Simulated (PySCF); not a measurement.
CH2N, charge -1, singlet, geometry from GFN2-xTB (a state made from the parent by changing its charge).

Here is a job for PySCF.
```python
from pyscf import gto, scf

mol = gto.Mole()
mol.atom = '''
    C    -0.45183681    0.10092825    0.01790786
    N     0.72065463   -0.16097496   -0.02856204
    H    -1.37137547   -0.66351356    0.09251009
    H    -0.96218607    1.18476876   -0.00002295
'''
mol.basis = 'def2-svp'
mol.charge = -1
mol.verbose = 4
mol.build()

mf = scf.RHF(mol)
mf.kernel()
```

**Question.** Predict the nuclear repulsion energy from HF/def2-SVP (PySCF).

**Answer.** 27.5032 Eh

**Question.** Predict the HOMO energy from HF/def2-SVP.

**Answer.** -0.78 eV

**Question.** Predict the Mulliken (on the basis functions themselves) charges in atom order from HF/def2-SVP.

**Answer.** C1 -0.05, N2 -0.56, H3 -0.19, H4 -0.19

**Question.** What total energy does HF/def2-SVP give?

**Answer.** -93.2959 Eh

**Question.** What is the computed number of basis functions (HF/def2-SVP)?

**Answer.** 38

**Question.** What HOMO-LUMO gap does HF/def2-SVP give?

**Answer.** 11.85 eV. The LUMO lies above zero, so it is unbound, and def2-SVP has no diffuse functions: this gap reflects the small basis and would shrink much with diffuse functions added.
